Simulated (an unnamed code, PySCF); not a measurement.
B(Br)(vinyl)(NH2) (C2H5BBrN), SMILES C=CB(Br)N.

Coordinates come from a PBE0-D3(BJ)/def2-SVP optimisation. This is a generated structure with no PubChem entry under its InChIKey; it may be hypothetical. One conformer was computed; it need not be the lowest.

Vertical ionisation energy (IE) and electron affinity (EA) in eV. Rows of orbital energies are one-electron estimates. Where ΔSCF, EOM or ADC give a negative EA the extra electron is unbound and the value depends on the basis.

```
level                                                                  IE     EA
-------------------------------------------------------------------  ----  -----
−ε(HOMO), −ε(LUMO), B3LYP/def2-TZVP (PySCF)                           [?]    [?]
−ε(HOMO), −ε(LUMO), PBE/def2-TZVP (PySCF)                            6.61   2.01
ΔSCF, PBE0/def2-SVPD (unnamed code), final states of multiplicity 2 and 2  9.80  -0.63
ΔSCF, PBE/def2-SVPD (unnamed code), final states of multiplicity 2 and 2   9.44  -0.56
```

Q: Complete the blanks. (An estimate is asked for; the answer gives what the named calculation found.)

A: 
- −ε(HOMO), −ε(LUMO), B3LYP/def2-TZVP (PySCF), IE: 7.57
- −ε(HOMO), −ε(LUMO), B3LYP/def2-TZVP (PySCF), EA: 1.27

Q: What vertical singlet–triplet gap does ΔSCF give with PBE0/def2-SVPD (unnamed code) and with PBE/def2-SVPD (unnamed code)? (Estimate from the structure and the level; the computed values follow.)

A: 3.83 and 3.93 eV (triplet above singlet where positive).
